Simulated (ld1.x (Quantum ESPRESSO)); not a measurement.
## Transferability test, TM potential for Pa (Z = 91)

```json
{"Element": "protactinium (Pa)", "Generator": "ld1.x (Quantum ESPRESSO) 7.5", "Type": "norm-conserving Troullier–Martins (Kleinman–Bylander form)", "Functional": "LDA (PZ)", "Relativity": "fully relativistic", "Frozen core": "[Rn]", "Valence charge": "5", "Reference configuration": "5f2 6d1 7s2 7p0", "Partial waves": "7s (bound): rc 3.05 bohr; 6d (bound): rc 3.15 bohr; 5f (bound): rc 1.35 bohr; 7p (bound, empty): rc 4.15 bohr", "Local potential": "the p channel", "Core correction": "Bessel-smoothed model core inside 0.60 bohr"}
```

Open shells are filled in proportion to 2j + 1 (rel_dist='average').

Energies are relative to the spin-unpolarised reference configuration 5f2 6d1 7s2 7p0; without spin polarisation the order of configurations can differ from experiment. Not all tests gave a result: 2 of 7 tests not solved or not reliable. Left out of the table: 5f3 6d0 7s2 7p0 (solver errors, printed error -119 eV); 5f1 6d0 7s0 7p0 (solver errors, printed error -2.3 eV). The p channel is local and has no spin–orbit splitting in the pseudo-atom.

```json
{"valence configuration": "5f2 6d1 7s1 7p0", "charge": "+1", "ΔE all-electron (eV)": "6.810", "error AE − PS (meV)": "-5.2"}
{"valence configuration": "5f2 6d1 7s0 7p0", "charge": "+2", "ΔE all-electron (eV)": "18.922", "error AE − PS (meV)": "-86"}
{"valence configuration": "5f2 6d0 7s0 7p0", "charge": "+3", "ΔE all-electron (eV)": "36.986", "error AE − PS (meV)": "-362"}
{"valence configuration": "5f2 6d2 7s0 7p0", "charge": "+1", "ΔE all-electron (eV)": "8.271", "error AE − PS (meV)": "-28"}
{"valence configuration": "5f2 6d0 7s2 7p1", "charge": "0", "ΔE all-electron (eV)": "1.604", "error AE − PS (meV)": "-88"}
```

Levels in the configuration 5f2 6d1 7s0 7p0:

```tsv
level	all-electron (eV)	pseudo (eV)
5f j=5/2	-15.585	-15.793
5f j=7/2	-14.859	-15.068
6d j=3/2	-14.591	-14.747
6d j=5/2	-13.945	-14.093
```

These tests converged, but a pseudo level misses the all-electron one widely, so the file describes the atom poorly there or has found another state: 5f2 6d1 7s1 7p0: empty 7p by 4.3 eV; 5f2 6d2 7s0 7p0: empty 7p by 4.0 eV.

Run time: the run behind this needed 2.6 s (wall time) on one thread (processor not recorded).
